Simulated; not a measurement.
The gradient vanishes at this geometry of [GeH2(NH2)]+ (point group Cs).

```xyz
6

Ge     0.4235     0.6686     0.0000
H      1.9601     0.7439     0.0000
H     -0.4154     1.9730     0.0000
N     -0.2653    -0.9975     0.0000
H     -0.8515    -1.1940    -0.8237
H     -0.8515    -1.1940     0.8237
```
Charge +1, spin multiplicity 1.

### Question
Is this stationary point a minimum or a saddle point for PBE/def2-TZVP, restricted? Give the evidence from the Hessian.

### Answer
First-order saddle, 830i cm⁻¹. Harmonic wavenumbers (cm⁻¹): 830i, 548, 573, 574, 742, 837, 859, 1494, 2065, 2152, 3349, 3420. The lowest imaginary mode moves mainly H6, H5, H3, H2. Stepping along it and relaxing lowers the energy by 25.5 kcal/mol: the bonds are kept, in a shape that is trigonal planar (that point against this one: Ge–N 1.75 against 1.80 Å; sorted bond angles differing by up to 10°; H–Ge–N–H torsions 0/180° against 60/120°), and the point group is then C2v (minimum).
